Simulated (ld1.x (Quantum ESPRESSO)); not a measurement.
**PBE ultrasoft dataset for titanium, scalar-relativistic all-electron reference.**

```
Element                 : titanium (Ti)
Generator               : ld1.x (Quantum ESPRESSO) 7.5
Type                    : ultrasoft
Functional              : PBE
Relativity              : scalar-relativistic
Frozen core             : [Ne]
Valence charge          : 12
Reference configuration : 3s2 3p6 3d2 4s2 4p0
Partial waves           : 3s (bound): rcut 1.85, rcutus 2.10 bohr; 4s (bound): rcut 1.85, rcutus 2.10 bohr; 3p (bound): rcut 1.50, rcutus 1.75 bohr; 4p (bound, empty): rcut 1.50, rcutus 1.75 bohr; 3d (bound): rcut 1.65, rcutus 1.75 bohr; 3d channel at 0.35 Ry: rcut 1.65, rcutus 1.75 bohr
Local potential         : all-electron potential smoothed inside 1.50 bohr (lloc = -1)
Core correction         : none
Augmentation charge     : PSQ, inside the norm-conserving radii
```

All-electron outer shells of the reference configuration (PBE, scalar-relativistic, ld1.x):

| shell | level (eV) | outermost node (bohr) | outermost maximum (bohr) |
| --- | --- | --- | --- |
| 2s | -536.94 | 0.09 | 0.27 |
| 2p | -444.26 | – | 0.22 |
| 3s | -62.63 | 0.40 | 0.87 |
| 3p | -38.86 | 0.37 | 0.90 |
| 4s | -4.47 | 1.24 | 2.92 |
| 3d | -4.26 | – | 0.98 |
| 4p | -1.47 | 1.39 | 3.80 |

Task: Does the generator finish with these settings?

Result: Yes, a potential is produced and its reference levels are reproduced.

Task: Is the overlap operator S = 1 + Σ q|β⟩⟨β| positive definite (Bessel basis up to 400 Ry)?

Result: No: its lowest eigenvalue is -1.237, in the p channel, so the generalised eigenproblem breaks down once the basis is large enough.

Its largest configuration-test error is -12 meV (3s2 3p6 3d2 4s0 4p0). Test run stopped at test 6 of 7 (negative rho), 1 before it not solved. Not counted: 3s2 3p6 3d1 4s0 4p0 (solver errors, printed error -819 eV).

The ghost test of this file was not conclusive. Its overlap operator is not positive definite in a basis up to 400 Ry (lowest eigenvalue s -0.04, p -1.24), so the file is unfit for use: the generalised eigenproblem breaks down once the basis is large enough, and its test numbers describe a broken file.

The run behind this took 4.8 s of wall time on one thread (processor not recorded).
